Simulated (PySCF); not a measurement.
C₂H₆BFO₂, SMILES OCB(F)CO. Atoms are numbered in the order given.

```xyz
12

O      2.5263     0.1379     0.0431
C      1.3848    -0.1570    -0.7391
B      0.0000     0.0000    -0.0129
F      0.0000     0.0000     1.3286
C     -1.3848     0.1570    -0.7391
O     -2.5263    -0.1379     0.0431
H      2.3726    -0.2031     0.9338
H      1.4121    -1.1957    -1.1526
H      1.4126     0.4874    -1.6369
H     -1.4121     1.1957    -1.1526
H     -1.4126    -0.4874    -1.6369
H     -2.3726     0.2031     0.9338
```

Coordinates come from a B3LYP-D3(BJ)/def2-SVP optimisation. The structure was generated by enumeration, and PubChem lists no compound with its InChIKey, so it may never have been made. The values are those of a single conformer.

Level of theory: PySCF with r2SCAN/def2-TZVP.

ESP charges are fitted to the potential on shells at 1.4 to 2.0 van der Waals radii. Atomic charges (e):

```
atom  Löwdin  ESP fit  meta-Löwdin
----  ------  -------  -----------
O1     -0.03    -0.57        -0.53
C2     -0.30     0.08        -0.13
B3     -0.65     0.29         0.44
F4      0.32    -0.24        -0.30
C5     -0.30     0.08        -0.13
O6     -0.03    -0.57        -0.53
H7      0.18     0.39         0.34
H8      0.15     0.03         0.12
H9      0.16     0.05         0.13
H10     0.15     0.03         0.12
H11     0.16     0.05         0.13
H12     0.18     0.39         0.34
```

Give the Mayer and Wiberg (Löwdin basis) orders of the bonds. (The exact figures need the calculation; the answer reports its results.)


| bond | Mayer | Wiberg |
|---|---|---|
| O1–C2 | 0.97 | 1.58 |
| C2–B3 | 1.07 | 1.24 |
| B3–F4 | 1.15 | 2.02 |
| B3–C5 | 1.07 | 1.24 |
| C5–O6 | 0.97 | 1.58 |
| O1–H7 | 0.89 | 1.01 |
| C2–H8 | 0.90 | 0.81 |
| C2–H9 | 0.94 | 0.83 |
| C5–H10 | 0.90 | 0.81 |
| C5–H11 | 0.94 | 0.83 |
| O6–H12 | 0.89 | 1.01 |
